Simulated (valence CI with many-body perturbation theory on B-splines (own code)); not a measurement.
**Sg CII: electric-dipole lines**

Method: relativistic CI+MBPT: three valence electrons over a frozen Dirac-Fock core [He], a basis of 11 s, 11 p, 9 d, 7 f, 5 g, 2 h, 1 i functions for each j, with the one-electron correlation potential Σ1, the two-electron term Σ2, the three-electron term Σ3, Breit, model QED; selected CI, second order for the rest (own B-spline code, finite nucleus).

The last digits are not significant, and no measured levels were compared; by estimate large intervals hold to a few tenths of a per cent, small ones and those within an open d or f shell to about a per cent.

Lines 201 to 250 of 282 in falling wavelength, among levels below 299500 × 10³ cm⁻¹, chosen from the strongest by gf and those to the six lowest levels. Wavelengths and rates use the calculated energies. Electric multipoles are in the length gauge, E1 and E2 with the static RPA response of the core. Weak lines are less certain than strong ones. Lines between different terms over intervals too small for the method are left out, as are lines whose strength nearly cancels. The highest levels of a list are the least certain.

Levels are named by their leading jj configuration (3d3/2^4 stands for four electrons in 3d with j = 3/2), which in mixed levels can hold well under half, so a name can repeat and another be missing. Letters in brackets count levels of one name in rising energy.

```csv
λ vac (Å),Upper,Lower,A (s⁻¹),S (a.u.) with core polarisation,S without
0.4697,(2s 2p3/2 3s) J=1/2,(2s 2p1/2 2p3/2) J=3/2 [b],3.05e+14,3.12e-05,3.12e-05
0.4697,(2s 2p3/2 3s) J=5/2,(2s 2p1/2 2p3/2) J=3/2 [a],2.09e+14,6.41e-05,6.40e-05
0.4695,(2s 2p3/2 3s) J=3/2 [b],(2s 2p1/2 2p3/2) J=3/2 [b],1.59e+14,3.25e-05,3.25e-05
0.4694,(2s 2p3/2 3s) J=3/2 [a],(2s 2p1/2 2p3/2) J=5/2,2.36e+14,4.83e-05,4.81e-05
0.4688,(2s 2p3/2 3s) J=3/2 [a],(2s 2p1/2 2p3/2) J=3/2 [a],6.04e+13,1.23e-05,1.22e-05
0.4657,(2s 2p1/2 4s) J=1/2 [a],(2s 2p1/2 2p3/2) J=3/2 [b],7.56e+13,7.54e-06,7.53e-06
0.4650,(2s 2p1/2 4s) J=3/2,(2s 2p1/2 2p3/2) J=3/2 [b],7.65e+13,1.52e-05,1.52e-05
0.4647,(2s 2p1/2 4s) J=1/2 [b],(2s 2p1/2 2p3/2) J=3/2 [b],3.19e+14,3.16e-05,3.16e-05
0.4626,(2s 2p1/2 4s) J=3/2,(2s 2p1/2 2p3/2) J=5/2,5.74e+14,1.12e-04,1.12e-04
0.4626,(2s 2p1/2 4s) J=1/2 [a],(2s 2p1/2 2p3/2) J=3/2 [a],6.23e+14,6.09e-05,6.09e-05
0.4621,(2s^2 4s) J=1/2,(2s^2 2p3/2) J=3/2,7.30e+14,7.11e-05,7.10e-05
0.4621,(2p1/2 2p3/2 3p1/2) J=3/2 [a],(2s 2p1/2 2p3/2) J=1/2,1.29e+15,2.51e-04,2.51e-04
0.4621,(2p1/2 2p3/2 3p1/2) J=1/2,(2s 2p1/2 2p3/2) J=3/2 [b],4.25e+14,4.14e-05,4.14e-05
0.4621,(2s 2p1/2 3p1/2) J=1/2 [a],(2s^2 2p1/2) J=1/2,1.10e+15,1.07e-04,1.07e-04
0.4620,(2s 2p1/2 4s) J=3/2,(2s 2p1/2 2p3/2) J=3/2 [a],5.97e+13,1.16e-05,1.16e-05
0.4619,(2p1/2 2p3/2 3p1/2) J=5/2,(2s 2p1/2 2p3/2) J=3/2 [b],2.02e+15,5.90e-04,5.90e-04
0.4617,(2s 2p1/2 4s) J=1/2 [b],(2s 2p1/2 2p3/2) J=3/2 [a],4.51e+13,4.38e-06,4.38e-06
0.4615,(2s 2p1/2 3p1/2) J=3/2,(2s^2 2p1/2) J=1/2,2.88e+15,5.58e-04,5.58e-04
0.4609,(2p1/2^2 3p1/2) J=1/2,(2s 2p1/2^2) J=1/2,4.38e+15,4.23e-04,4.23e-04
0.4608,(2s 2p3/2 3p1/2) J=5/2,(2s^2 2p3/2) J=3/2,2.75e+15,7.98e-04,7.98e-04
0.4607,(2s 2p3/2 3p1/2) J=3/2 [a],(2s^2 2p3/2) J=3/2,1.09e+15,2.11e-04,2.11e-04
0.4600,(2p1/2 2p3/2 3p1/2) J=3/2 [b],(2s 2p1/2 2p3/2) J=3/2 [b],1.06e+15,2.03e-04,2.03e-04
0.4597,(2s 2p1/2 3p1/2) J=1/2 [b],(2s^2 2p1/2) J=1/2,1.74e+15,1.67e-04,1.67e-04
0.4597,(2p1/2 2p3/2 3p1/2) J=3/2 [a],(2s 2p1/2 2p3/2) J=5/2,1.01e+15,1.93e-04,1.93e-04
0.4596,(2p1/2 2p3/2 3p1/2) J=5/2,(2s 2p1/2 2p3/2) J=5/2,1.99e+15,5.73e-04,5.73e-04
0.4591,(2p1/2 2p3/2 3p1/2) J=1/2,(2s 2p1/2 2p3/2) J=3/2 [a],3.25e+15,3.11e-04,3.11e-04
0.4590,(2p1/2 2p3/2 3p1/2) J=3/2 [a],(2s 2p1/2 2p3/2) J=3/2 [a],1.91e+15,3.66e-04,3.66e-04
0.4590,(2p1/2 2p3/2 3p1/2) J=5/2,(2s 2p1/2 2p3/2) J=3/2 [a],2.89e+14,8.27e-05,8.27e-05
0.4581,(2s 2p3/2 3p1/2) J=1/2,(2s^2 2p3/2) J=3/2,2.59e+15,2.45e-04,2.45e-04
0.4581,(2s 2p3/2 3p1/2) J=3/2 [b],(2s^2 2p3/2) J=3/2,1.68e+15,3.20e-04,3.20e-04
0.4577,(2p1/2 2p3/2 3p1/2) J=3/2 [b],(2s 2p1/2 2p3/2) J=5/2,2.26e+15,4.28e-04,4.28e-04
0.4571,(2p1/2 2p3/2 3p1/2) J=3/2 [b],(2s 2p1/2 2p3/2) J=3/2 [a],3.14e+14,5.92e-05,5.92e-05
0.4469,(2s 2p1/2 4d3/2) J=3/2 [a],(2s 2p1/2 2p3/2) J=3/2 [b],1.21e+14,2.13e-05,2.13e-05
0.4463,(2s 2p1/2 4d3/2) J=5/2,(2s 2p1/2 2p3/2) J=3/2 [b],3.58e+13,9.42e-06,9.42e-06
0.4462,(2s 2p1/2 4d3/2) J=3/2 [b],(2s 2p1/2 2p3/2) J=3/2 [b],9.85e+13,1.73e-05,1.73e-05
0.4461,(2s 2p1/2 4d3/2) J=1/2,(2s 2p1/2 2p3/2) J=3/2 [b],1.01e+14,8.89e-06,8.89e-06
0.4441,(2s 2p1/2 4d3/2) J=5/2,(2s 2p1/2 2p3/2) J=5/2,2.94e+14,7.62e-05,7.63e-05
0.4441,(2s 2p1/2 4d3/2) J=3/2 [a],(2s 2p1/2 2p3/2) J=3/2 [a],2.15e+14,3.71e-05,3.71e-05
0.4440,(2s 2p1/2 4d3/2) J=3/2 [b],(2s 2p1/2 2p3/2) J=5/2,7.65e+13,1.32e-05,1.32e-05
0.4435,(2s^2 4d3/2) J=3/2,(2s^2 2p3/2) J=3/2,3.38e+14,5.83e-05,5.83e-05
0.4435,(2s 2p1/2 4d3/2) J=5/2,(2s 2p1/2 2p3/2) J=3/2 [a],1.72e+13,4.44e-06,4.45e-06
0.4434,(2s 2p1/2 4d3/2) J=3/2 [b],(2s 2p1/2 2p3/2) J=3/2 [a],9.37e+13,1.61e-05,1.61e-05
0.4433,(2s 2p1/2 4d3/2) J=1/2,(2s 2p1/2 2p3/2) J=3/2 [a],4.43e+13,3.81e-06,3.81e-06
0.4431,(2s 2p1/2 4d5/2) J=5/2 [a],(2s 2p1/2 2p3/2) J=3/2 [b],4.44e+14,1.14e-04,1.14e-04
0.4425,(2s 2p1/2 4d5/2) J=3/2,(2s 2p1/2 2p3/2) J=1/2,1.72e+15,2.94e-04,2.94e-04
0.4424,(2s 2p1/2 4d5/2) J=5/2 [b],(2s 2p1/2 2p3/2) J=3/2 [b],1.53e+15,3.91e-04,3.92e-04
0.4424,(2s 2p1/2 4d5/2) J=3/2,(2s 2p1/2 2p3/2) J=3/2 [b],4.04e+14,6.91e-05,6.92e-05
0.4404,(2s 2p1/2 4d5/2) J=7/2,(2s 2p1/2 2p3/2) J=5/2,2.20e+15,7.41e-04,7.41e-04
0.4404,(2s 2p1/2 4d5/2) J=5/2 [a],(2s 2p1/2 2p3/2) J=3/2 [a],1.81e+15,4.57e-04,4.57e-04
0.4403,(2s 2p1/2 4d5/2) J=5/2 [b],(2s 2p1/2 2p3/2) J=5/2,3.52e+14,8.91e-05,8.91e-05
```

Timing: the calculation behind this took 2.3 min (wall time) on one thread of Intel Xeon Platinum 8375C (Ice Lake). The host was shared with other jobs, which can slow a run.
